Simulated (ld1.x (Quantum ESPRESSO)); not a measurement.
**An all-electron radial function and its pseudo partner (astatine)**

Columns: radius, all-electron u(r) and pseudo u(r) of the 6p shell (level -18.68 eV) of astatine in the configuration [Xe] 4f14 5d10 6s2 6p3.5; PBE, scalar-relativistic, TM scheme, ld1.x (Quantum ESPRESSO) 7.5.

```csv
r (bohr),all-electron,pseudo
0.093,-0.1203,0.0034
0.185,-0.0141,0.0132
0.278,0.2267,0.0292
0.370,0.1673,0.0501
0.463,-0.0450,0.0754
0.555,-0.2392,0.1034
0.648,-0.3487,0.1337
0.740,-0.3647,0.1651
0.833,-0.3073,0.1982
0.925,-0.2035,0.2328
1.018,-0.0739,0.2706
1.110,0.0615,0.3120
1.203,0.1943,0.3590
1.295,0.3146,0.4114
1.388,0.4212,0.4696
1.480,0.5106,0.5300
1.573,0.5845,0.5899
1.665,0.6422,0.6430
1.758,0.6861,0.6861
1.850,0.7168,0.7168
1.943,0.7364,0.7364
2.035,0.7460,0.7460
2.128,0.7473,0.7473
2.220,0.7415,0.7415
2.313,0.7298,0.7298
2.405,0.7134,0.7134
```

**Question.** How many radial nodes do the two functions have?

**Answer.** The all-electron 6p function has n − l − 1 = 4 (the table is too coarse to show those close to the nucleus); the pseudo-wave has 0, since the states of the same l below it are removed with the core.

**Question.** At about which radius was the pseudo-wave matched?

**Answer.** 1.85 bohr, where the columns begin to agree (steps of 0.09 bohr).

**Question.** Is the pseudo-wave norm-conserving?

**Answer.** Yes: the TM scheme keeps the norm inside the radius equal to the all-electron one, which fixes the energy derivative of the logarithmic derivative at the level.

Timing: the calculation behind this took 1.8 s of wall time on one thread (processor not recorded).
